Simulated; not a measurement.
Reactions of C2H6FIn, SMILES `[CH3][InH][CH2]F`.

Computed with an electronic-structure code on PBE0-D4/def2-TZVP structures; ΔE is electronic, products minus reactants. CBS: MP2 limit from def2 TZ/QZ plus the TZ coupled-cluster correction, frozen cores. This one scheme is used for every species. Functionals use def2-TZVPP. B3LYP here is the variant with VWN-RPA as its local correlation; programs differ in this. Triplets are unrestricted, without spin–orbit coupling. Elements past krypton have def2 core potentials. For In, Se outer-core shells are correlated without core-valence functions, which leaves a few kJ/mol of doubt a bond. Scalar relativity is left out up to krypton. Each species was taken in one conformer, which may not be the lowest. Close contacts that the SMILES don't draw, and that count in the energies: Al···F 2.14 Å in `FC[BH][AlH2]`.

| reaction | PBE-D4 (eV) | ωB97X-V (eV) | B2PLYP (eV) | B3LYP-D4 (eV) | CCSD(T)/CBS(def2) (eV) |
| --- | --- | --- | --- | --- | --- |
| `[CH3][InH][CH2]F` + `B[SiH2]C` → `[CH3][InH][CH3]` + `B[SiH2]CF` | 0.05 | 0.04 | 0.03 | 0.05 | 0.02 |
| `[CH3][InH][CH2]F` + `[SiH3]NP` → `[CH3][InH][PH2]` + `FCN[SiH3]` | -0.91 | -0.82 | -0.84 | -0.82 | -0.83 |
| `[CH3][InH][CH2]F` + `[BH2][AlH2]` → `FC[BH][AlH2]` + `[CH3][InH2]` | -0.66 | -0.65 | -0.59 | -0.61 | -0.58 |
| `[CH3][InH][CH2]F` + `C=C(Cl)OCC` → `CC[O][InH][CH3]` + `C=C(Cl)CF` | -1.00 | -1.07 | -1.11 | -1.06 | -1.20 |
| `[CH3][InH][CH2]F` + `N[SiH2]C=[Se]` → `[CH3][In]([NH2])[CH2]F` + `[SiH3]C=[Se]` | 0.33 | 0.36 | 0.31 | 0.37 | 0.28 |
| `[CH3][InH][CH2]F` → `[CH]F` + `[CH3][InH2]` | 3.96 | 3.80 | 3.77 | 3.77 | 3.80 |
| `[CH3][InH][CH2]F` + `O[SiH3]` → `[CH3][InH][O][SiH3]` + `CF` | -1.00 | -1.08 | -1.12 | -1.11 | -1.15 |
| `[CH3][InH][CH2]F` + BH₃ → `[BH2][InH][CH2]F` + CH₄ | -0.31 | -0.21 | -0.20 | -0.23 | -0.20 |
| `[CH3][InH][CH2]F` + `CCO` → `CC[O][InH][CH3]` + `CF` | -0.79 | -0.81 | -0.85 | -0.85 | -0.88 |
| `[CH3][InH][CH2]F` → `[CH2]` (triplet) + `F[CH2][InH2]` | 4.83 | 4.85 | 4.70 | 4.68 | 4.82 |

Largest T1 diagnostic: 0.018, for `[CH]F`.

Wall times of runs on species here (3 to 14 atoms): PBE-D4/def2-TZVPP single point (26 runs), 0.3 to 12 s each on 2 to 4 threads, plus one NVIDIA H100 GPU for 2 of the runs; PBE0-D4/def2-TZVP vibrational analysis (21 runs), 1.7 s to 3.2 min each on 2 threads, plus one NVIDIA H100 GPU for 2 of the runs. They ran on various AMD EPYC, Arm Neoverse and Intel Xeon processors (where recorded). Some hosts and some GPUs were shared, and the program was a development build.
